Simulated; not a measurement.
Input:
A basis named .json is the Basis Set Exchange file of that set.

Input:
```yaml
crystal:
  periodic: [false, false, false]
  atoms:
    - {symbol: Na, position_ang: [-0.00000000, -0.00000000, -0.90343180]}
    - {symbol: F, position_ang: [0.00000000, 0.00000000, 1.10419443]}
basis:
  gaussian:
    orbitals: def2-QZVPP.json
hamiltonian:
  xc: {name: PBE0}
total_charge: -1
magnetization: {spin_polarized: true, initial_magnetization: 1}
```

Question: Which total energy does the run end on?

Answer: -262.05585 Eh (PBE0/def2-QZVPP). The basis has 115 functions.
